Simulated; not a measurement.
Exchange energies: the exact (Fock) value of the Kohn-Sham orbitals and density-functional approximations, as 100 (|E| - |E exact|)/|E exact|, negative where the magnitude is too small. Species: Cd+ [Kr] 4d10 5s1; Mo+ [Kr] 4d5; Ac3+ [Rn]; Ir76+ 1s1; Mg [Ne] 3s2. Method: non-relativistic Kohn-Sham, exchange-only LDA, spin-polarised, spherical densities, point nucleus; computed with a radial shooting solver on a logarithmic mesh with Libxc functionals. Every spin shell is full or empty, so the densities are truly spherical. Functionals are evaluated on that one density, not self-consistently.

functional            Cd+       Mo+      Ac3+     Ir76+        Mg
exact (hartree)  -148.492  -119.537  -407.764  -24.0450  -15.8836
LDA                 -4.90     -5.19     -3.67    -14.23     -8.49
B88                 +0.05     +0.06     +0.02     -0.87     +0.20
PBE                 -0.40     -0.41     -0.38     -2.09     -0.33
PBEsol              -2.27     -2.39     -1.77     -6.33     -3.55
revPBE              -0.26     -0.25     -0.30     -0.63     +0.16
PW86                -0.15     -0.07     -0.47     -0.36     +0.87
B86b                +0.03     +0.04     -0.05     -1.15     +0.33
revTPSS             -0.88     -0.86     -0.93     0.00     -0.14
MVS                 +0.09     +0.06     +0.02     0.00     -0.09

Time and hardware: 5 timed runs behind this took 0.04 to 0.28 s of wall time each (median 0.21 s), on one thread (processor not recorded).
